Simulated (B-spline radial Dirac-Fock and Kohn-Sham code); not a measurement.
## U²⁹⁺: scattering cross sections and density moments

System: the U²⁹⁺ ion, configuration 1s2 2s2 2p6 3s2 3p6 3d10 4s2 4p6 4d10 4f14 5s2 5p1.

Method: configuration-average Dirac-Fock orbitals. Computed with a radial atomic solver.

```
Sum of ⟨r⟩                          : 15.90 bohr
Sum of ⟨r²⟩                         : 6.126 bohr²
Sum of ⟨1/r⟩                        : 755.90 per bohr
Langevin diamagnetic susceptibility : -4.85 × 10⁻⁶ cm³/mol
Lamb shielding (α²/3)Σ⟨1/r⟩         : 13420 ppm
```

Coherent scattering is the Thomson cross section weighted by f₀², without anomalous dispersion; incoherent scattering is Klein-Nishina weighted by S. The Lamb formula is the non-relativistic shielding expression. Electron correlation is left out. A dash stands where the photon energy is too low for the approximation behind that column; near and below the binding energies the other columns are rough too.

| hν (keV) | coherent (b) | incoherent (b) | incoherent per electron (b) |
| --- | --- | --- | --- |
| 1 | 2628 | – | – |
| 2 | 2592 | – | – |
| 10 | 1801 | 5.130 | 0.0814 |
| 17.4793 | 1112 | 9.689 | 0.154 |
| 30 | 577.1 | 15.20 | 0.241 |
| 100 | 94.69 | 23.60 | 0.375 |
| 200 | 28.54 | 22.58 | 0.358 |
| 1000 | 1.413 | 13.08 | 0.208 |

Incoherent scattering overtakes coherent scattering between 200 and 1000 keV.
